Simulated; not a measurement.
Problem. Species: Sg IV. Configuration: [Rn] 5f14 6d1 7p2 (not the ground configuration). All-electron calculation, scalar-relativistic Kohn-Sham, BLYP, spin-polarised, spherical densities, finite nucleus; open shells are filled with parallel spins first (spin-orbit coupling, left out, can overturn this in heavy ions); Fermi nuclear charge, rms radius 5.97 fm (estimated from 0.836 A^(1/3) + 0.57 fm). Program: a radial shooting solver on a logarithmic mesh with Libxc functionals. Some entries of the table are withheld. Estimate them.

orbital,occ.,eigenvalue (Ry),r(max) (bohr)
1s up,1,-12182.31,0.006076
1s down,1,-12182.31,0.006076
2s up,1,-2416.900,0.03813
2s down,1,-2416.897,0.03813
2p up,3,-1884.600,0.03432
2p down,3,-1884.597,0.03432
3s up,1,-639.0491,0.1094
3s down,1,-639.0475,0.1094
3p up,3,-495.7140,0.1161
3p down,3,-495.7123,0.1161
3d up,5,-398.0907,0.09576
3d down,5,-398.0883,0.09576
4s up,1,-178.1660,0.2424
4s down,1,-178.1628,0.2424
4p up,3,-131.6581,0.2667
4p down,3,-131.6551,0.2667
4d up,5,-94.45958,0.2692
4d down,5,-94.45610,0.2692
4f up,7,-58.33755,0.2282
4f down,7,-58.33425,0.2282
5s up,1,-45.18454,0.4874
5s down,1,-45.17724,0.4874
5p up,3,-29.97669,0.5515
5p down,3,-29.97026,0.5516
5d up,5,-16.83590,0.6103
5d down,5,-16.82866,0.6103
6s up,1,-9.28993,0.9974
6s down,1,-9.25873,0.9965
6p up,3,-5.54218,(1)
6p down,3,-5.49297,(2)
5f up,7,-4.81181,(3)
5f down,7,-4.79499,(4)
6d up,1,-2.58113,1.614
6d down,0,-2.50349,1.605
7p up,2,-1.74328,2.898

Solution. 
(1) 6p up r(max) (bohr): 1.211
(2) 6p down r(max) (bohr): 1.209
(3) 5f up r(max) (bohr): 0.7032
(4) 5f down r(max) (bohr): 0.7028

The calculation behind this needed 0.37 s on one thread (processor not recorded).
